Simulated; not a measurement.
Results of a calculation; reference values are marked as such.
All-electron atom: Gd24+ in [Ar] 3d10 4s2 4p5.5 4d4 5d0.5 (fractional occupations, a model configuration). Level of theory: scalar-relativistic Kohn-Sham, TASK exchange with Perdew-Wang LDA correlation, spin-polarised, spherical densities, finite nucleus; open shells are filled with parallel spins first (spin-orbit coupling, left out, can overturn this in heavy ions); meta-GGA in the generalised Kohn-Sham scheme; Fermi nuclear charge, rms radius 5.1569 fm (a radial shooting solver on a logarithmic mesh with Libxc functionals).

Radial electron density D(r) = 4 pi r^2 rho(r):

```
   r/bohr * D(r) (the largest magnitude, 113, reaches the edge; | marks zero)
 0.001021 | *
 0.001329 |  *
 0.001731 |    *
 0.002254 |      *
 0.002958 |          *
 0.003852 |              *
 0.005016 |                    *
 0.006531 |                          *
 0.008505 |                                 *
  0.01107 |                                      *
  0.01442 |                                         *
  0.01878 |                                        *
  0.02445 |                                     *
  0.03209 |                                    *
  0.04179 |                                          *
  0.05441 |                                                   *
  0.07085 |                                                      *
  0.09226 |                                               *
   0.1201 |                                        *
   0.1564 |                                            *
   0.2037 |                                              *
   0.2652 |                                *
   0.3482 |                *
   0.4533 |               *
   0.5903 |            *
   0.7686 |    *
    1.001 |*
    1.303 *
    1.697 *
     2.21 *
```

D(r) has 4 maxima, at r = 0.0151, 0.0670, 0.188, 0.468 bohr, and minima at 0.0289, 0.124, 0.402 bohr, inside which lie 1.93, 11.10, 29.42 electrons.

Run time: the run behind this took 0.4 s of wall time on one thread (processor not recorded).
